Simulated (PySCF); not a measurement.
Do core-level shifts follow atomic charges?

Compound: 4-methylbenzylamine, C8H11N.
Z-matrix (Å and degrees, PBE0-D3(BJ)/def2-SVP geometry), rows numbered from 1:
```
C 
C   1  1.5018
C   2  1.3999  1  121.30
C   3  1.3926  2  121.16  1   178.37
C   4  1.3991  3  121.16  2     0.12
C   5  1.5113  4  121.23  3   176.29
N   6  1.4547  5  115.17  4   -88.28
C   5  1.3989  4  117.69  3    -0.12
C   8  1.3926  5  121.17  4     0.13
H   1  1.0996  2  111.54  3    30.36
H   1  1.0996  2  111.56  3   151.37
H   1  1.1030  2  111.02  3   -89.13
H   3  1.0937  2  119.32  1    -1.42
H   4  1.0944  3  119.48  2  -179.69
H   6  1.1022  5  109.36  4    33.84
H   6  1.1023  5  109.38  4   149.59
H   7  1.0191  6  109.43  5   -57.31
H   7  1.0191  6  109.44  5    57.53
H   8  1.0944  5  119.36  4  -179.69
H   9  1.0937  2  119.32  1     1.43
```

Binding energies: delta-SCF UKS SCAN, pcX-2 on the ionised atom, pcseg-1 elsewhere, spin-free X2C in PySCF. Charges: PBE0/pcSseg-1 ground-state density, for the ionised atom.

```csv
atom,environment,C 1s (eV),Mulliken (e),IAO (e),Hirshfeld (e),ESP (e)
C5,substituted aromatic carbon,289.93,-0.267,-0.022,-0.008,-0.276
C4,aromatic CH carbon,289.96,-0.036,-0.158,-0.056,-0.107
C3,aromatic CH carbon,289.96,-0.027,-0.158,-0.056,-0.352
C2,substituted aromatic carbon,290.14,-0.314,+0.012,+0.006,+0.462
C1,benzylic-type carbon,290.69,-0.145,-0.418,-0.114,-0.629
C6,sp3 carbon bound to nitrogen,291.27,+0.036,-0.150,-0.027,+0.485
```

**Question.** How well does each charge scheme correlate with the binding energies over these sites?

**Answer.** Mulliken: r = 0.43, slope 1.7 eV per e; ESP: r = 0.34, slope 0.4 eV per e; Hirshfeld: r = -0.20, slope -2.6 eV per e; IAO: r = -0.42, slope -1.5 eV per e. On 6 points no scheme stands out.

**Question.** The point-charge model writes a binding energy as kq + V + constant, with V the potential of the other atoms' charges at the site. What does it give with the ESP charges?

**Answer.** V = Σ 14.40 eV Å × q/r over all other atoms: +1.68 eV at C5, -0.89 eV at C4, +3.71 eV at C3, -8.22 eV at C2, +8.57 eV at C1, -7.55 eV at C6. Fitting binding energy − V to q gives k = 14.7 eV per e and leaves an rms residual of 0.42 eV, against 0.47 eV for the fit on q alone. The model has no term for differences in relaxation between sites.

One conformer (not necessarily the lowest) at the PBE0-D3(BJ)/def2-SVP geometry, without solvent, vibrations or thermal averaging.

Time and hardware: of two timed runs behind this (inputs of 20 atoms), the shorter took 36 s of wall time and the longer 3.1 min, on one thread (processor not recorded). Among them: PBE0/pcSseg-1 NMR shielding, 36 s.
